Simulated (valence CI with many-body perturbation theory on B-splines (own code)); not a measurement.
E1 transitions of Es XCIII

Method: valence CI with perturbative core correlation (CI+MBPT): five valence electrons over a frozen Dirac-Fock core [He], radial functions for each j: 9 s, 9 p, 8 d, 6 f, 3 g, 1 h, with the one-electron correlation potential Σ1 (screened to all orders), the two-electron term Σ2, the three-electron term Σ3, Breit, model QED; selected single and double excitations, second order for the rest (own B-spline code, finite nucleus).

No measured spectrum was set against this ion. As an estimate, large intervals hold to a few tenths of a per cent, small ones and those within an open d or f shell to about a per cent. Among the levels kept, up to 1500 cm⁻¹ of a level comes from second order outside the variational space, and about a tenth of that is noise between levels of different J, which matters for small intervals.

Lines 201 to 250 of 280 in falling wavelength, among levels below 1773.4 Ry, chosen from the strongest by gf and those to the six lowest levels. Wavelengths and rates use the calculated energies. Electric multipoles are in the length gauge, E1 and E2 with the static RPA response of the core. Weak lines are less certain than strong ones. Lines between different terms over intervals too small for the method are left out, as are lines whose strength nearly cancels. Where a level lies close to another of its J and parity, the split of strength between their lines is uncertain. The highest levels of a list are the least certain.

Levels are named by their leading jj configuration (3d3/2^4 stands for four electrons in 3d with j = 3/2), which in mixed levels can hold well under half, so a name can repeat and another be missing. Letters in brackets count levels of one name in rising energy.

```csv
λ vac (nm),Upper,Lower,A (s⁻¹),log gf,Branch %
0.07097,(2s^2 2p1/2 2p3/2 3d3/2) J=3/2 [a],(2s^2 2p1/2 2p3/2^2) J=5/2,1.27e+14,-1.42,6.4
0.07092,(2s^2 2p1/2 2p3/2 3d3/2) J=7/2,(2s^2 2p1/2 2p3/2^2) J=5/2,2.25e+14,-0.87,90.9
0.07091,(2s^2 2p1/2 2p3/2 3d3/2) J=5/2 [a],(2s^2 2p1/2 2p3/2^2) J=3/2,1.36e+12,-3.21,0.2
0.07090,(2s^2 2p1/2 2p3/2 3d3/2) J=3/2 [a],(2s^2 2p1/2 2p3/2^2) J=3/2,5.82e+14,-0.76,29.3
0.07085,(2s^2 2p1/2 2p3/2 3d3/2) J=1/2 [a],(2s^2 2p1/2 2p3/2^2) J=3/2,5.50e+14,-1.08,44.6
0.07084,(2s^2 2p1/2 2p3/2 3d3/2) J=5/2 [b],(2s^2 2p1/2 2p3/2^2) J=5/2,5.68e+13,-1.59,0.8
0.07082,(2s^2 2p1/2 2p3/2 3d3/2) J=3/2 [b],(2s^2 2p1/2 2p3/2^2) J=5/2,7.47e+14,-0.65,10.5
0.07077,(2s^2 2p1/2 2p3/2 3d3/2) J=5/2 [b],(2s^2 2p1/2 2p3/2^2) J=3/2,2.43e+14,-0.96,3.5
0.07074,(2s^2 2p1/2 2p3/2 3d3/2) J=3/2 [b],(2s^2 2p1/2 2p3/2^2) J=3/2,3.71e+13,-1.95,0.5
0.07068,(2s^2 2p1/2 2p3/2 3d3/2) J=1/2 [b],(2s^2 2p1/2 2p3/2^2) J=3/2,3.77e+14,-1.25,5.2
0.07058,(2s 2p1/2^2 2p3/2 3d3/2) J=3/2 [b],(2s 2p1/2^2 2p3/2^2) J=5/2,1.24e+14,-1.43,11.3
0.07055,(2s 2p1/2^2 2p3/2 3d3/2) J=5/2 [b],(2s 2p1/2^2 2p3/2^2) J=5/2,1.55e+14,-1.16,20.3
0.07030,(2s^2 2p1/2^2 4d3/2) J=3/2,(2s^2 2p1/2 2p3/2^2) J=1/2,6.12e+12,-2.74,0.8
0.07020,(2s 2p1/2^2 2p3/2 3d5/2) J=5/2,(2s 2p1/2^2 2p3/2^2) J=3/2,6.46e+14,-0.54,14.6
0.07013,(2s 2p1/2^2 2p3/2 3d5/2) J=3/2,(2s 2p1/2^2 2p3/2^2) J=3/2,1.85e+15,-0.26,42.6
0.07012,(2s 2p1/2^2 2p3/2 3d5/2) J=3/2,(2s 2p1/2^2 2p3/2^2) J=1/2,1.71e+15,-0.30,39.2
0.06995,(2s^2 2p1/2^2 4d3/2) J=3/2,(2s^2 2p1/2 2p3/2^2) J=5/2,2.16e+12,-3.20,0.3
0.06985,(2s 2p1/2^2 2p3/2 3p3/2) J=3/2 [a],(2s^2 2p1/2 2p3/2^2) J=1/2,1.97e+11,-4.24,0.0
0.06976,(2s^2 2p1/2 2p3/2 3d5/2) J=3/2 [a],(2s^2 2p1/2 2p3/2^2) J=1/2,1.47e+14,-1.37,4.5
0.06969,(2s 2p1/2^2 2p3/2 3p3/2) J=1/2 [a],(2s^2 2p1/2 2p3/2^2) J=1/2,1.46e+13,-2.67,1.1
0.06959,(2s^2 2p1/2 2p3/2 3d5/2) J=3/2 [b],(2s^2 2p1/2 2p3/2^2) J=1/2,4.81e+15,0.14,89.5
0.06959,(2s 2p1/2^2 2p3/2 3p3/2) J=7/2,(2s^2 2p1/2 2p3/2^2) J=5/2,3.20e+10,-4.73,0.1
0.06958,(2s^2 2p1/2 2p3/2 3d5/2) J=1/2,(2s^2 2p1/2 2p3/2^2) J=1/2,4.93e+15,-0.15,91.1
0.06955,(2s 2p1/2^2 2p3/2 3d5/2) J=5/2,(2s 2p1/2^2 2p3/2^2) J=5/2,3.73e+15,0.21,84.2
0.06953,(2s^2 2p1/2^2 3d5/2) J=5/2,(2s^2 2p1/2^2 2p3/2) J=3/2,4.95e+15,0.33,100.0
0.06953,(2s 2p1/2^2 2p3/2 3d5/2) J=7/2,(2s 2p1/2^2 2p3/2^2) J=5/2,6.64e+15,0.59,99.3
0.06949,(2s 2p1/2^2 2p3/2 3p3/2) J=3/2 [a],(2s^2 2p1/2 2p3/2^2) J=5/2,6.98e+13,-1.69,6.0
0.06947,(2s 2p1/2^2 2p3/2 3d5/2) J=3/2,(2s 2p1/2^2 2p3/2^2) J=5/2,6.85e+14,-0.70,15.8
0.06947,(2s^2 2p1/2 2p3/2 3d5/2) J=7/2 [a],(2s^2 2p1/2 2p3/2^2) J=5/2,1.78e+14,-0.99,92.4
0.06942,(2s 2p1/2^2 2p3/2 3p3/2) J=3/2 [a],(2s^2 2p1/2 2p3/2^2) J=3/2,5.22e+14,-0.82,44.7
0.06941,(2s^2 2p1/2 2p3/2 3d5/2) J=5/2 [a],(2s^2 2p1/2 2p3/2^2) J=5/2,1.37e+15,-0.23,30.5
0.06941,(2s^2 2p1/2 2p3/2 3d5/2) J=3/2 [a],(2s^2 2p1/2 2p3/2^2) J=5/2,1.81e+14,-1.28,5.5
0.06940,(2s 2p1/2^2 2p3/2 3p3/2) J=5/2 [a],(2s^2 2p1/2 2p3/2^2) J=5/2,1.32e+15,-0.24,53.5
0.06934,(2s^2 2p1/2 2p3/2 3d5/2) J=5/2 [a],(2s^2 2p1/2 2p3/2^2) J=3/2,3.05e+15,0.12,68.1
0.06934,(2s^2 2p1/2 2p3/2 3d5/2) J=5/2 [b],(2s^2 2p1/2 2p3/2^2) J=5/2,7.56e+14,-0.49,15.3
0.06933,(2s^2 2p1/2 2p3/2 3d5/2) J=3/2 [a],(2s^2 2p1/2 2p3/2^2) J=3/2,2.74e+15,-0.10,83.5
0.06933,(2s 2p1/2^2 2p3/2 3p3/2) J=5/2 [a],(2s^2 2p1/2 2p3/2^2) J=3/2,7.74e+14,-0.48,31.3
0.06931,(2s^2 2p1/2 2p3/2 3d5/2) J=7/2 [b],(2s^2 2p1/2 2p3/2^2) J=5/2,7.86e+15,0.66,100.0
0.06927,(2s^2 2p1/2^2 4d5/2) J=5/2,(2s^2 2p1/2 2p3/2^2) J=5/2,4.25e+14,-0.74,15.0
0.06927,(2s 2p1/2^2 2p3/2 3p3/2) J=1/2 [a],(2s^2 2p1/2 2p3/2^2) J=3/2,3.62e+11,-4.28,0.0
0.06926,(2s^2 2p1/2 2p3/2 3d5/2) J=5/2 [b],(2s^2 2p1/2 2p3/2^2) J=3/2,2.47e+15,0.03,50.1
0.06924,(2s^2 2p1/2 2p3/2 3d5/2) J=3/2 [b],(2s^2 2p1/2 2p3/2^2) J=5/2,5.39e+14,-0.81,10.0
0.06921,(2s 2p1/2^2 2p3/2 3p3/2) J=3/2 [b],(2s^2 2p1/2 2p3/2^2) J=1/2,1.17e+13,-2.47,1.4
0.06920,(2s^2 2p1/2^2 4d5/2) J=5/2,(2s^2 2p1/2 2p3/2^2) J=3/2,1.45e+15,-0.20,51.0
0.06918,(2s 2p1/2^2 2p3/2 3p3/2) J=1/2 [b],(2s^2 2p1/2 2p3/2^2) J=1/2,1.15e+14,-1.78,27.3
0.06917,(2s^2 2p1/2 2p3/2 3d5/2) J=3/2 [b],(2s^2 2p1/2 2p3/2^2) J=3/2,3.48e+12,-3.00,0.1
0.06916,(2s^2 2p1/2 2p3/2 3d5/2) J=1/2,(2s^2 2p1/2 2p3/2^2) J=3/2,4.64e+14,-1.18,8.6
0.06897,(2s 2p1/2^2 2p3/2 3p3/2) J=5/2 [b],(2s^2 2p1/2 2p3/2^2) J=5/2,2.49e+13,-1.97,2.4
0.06890,(2s 2p1/2^2 2p3/2 3p3/2) J=5/2 [b],(2s^2 2p1/2 2p3/2^2) J=3/2,8.18e+13,-1.46,7.8
0.06886,(2s 2p1/2^2 2p3/2 3p3/2) J=3/2 [b],(2s^2 2p1/2 2p3/2^2) J=5/2,7.80e+12,-2.65,0.9
```

Cost: the calculation behind this took 3 min of wall time on one thread of Arm Neoverse V1. The host was shared, so the time is rough.
